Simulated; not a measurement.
The gradient vanishes at this geometry of C2H5Al (point group Cs).

```xyz
8

Al     0.2505     0.3070     0.1448
C     -1.6079    -0.2993     0.0037
C      2.0528     0.2725    -0.0663
H      2.5250     0.9555    -0.7826
H     -1.8784    -0.4256    -1.0559
H     -2.3185     0.3994     0.4638
H     -1.7168    -1.2800     0.4921
H      2.6935     0.0705     0.8004
```
Charge 0, spin multiplicity 1.

**Question.** Minimum or saddle, according to PBE/def2-TZVP, restricted?

**Answer.** Minimum. Harmonic wavenumbers (cm⁻¹): 63, 117, 167, 503, 518, 562, 669, 674, 861, 1167, 1284, 1389, 1398, 2970, 3032, 3047, 3069, 3113. Another start of this set ends 21.7 kcal/mol lower at this level (C[CH2][Al]; Cs).
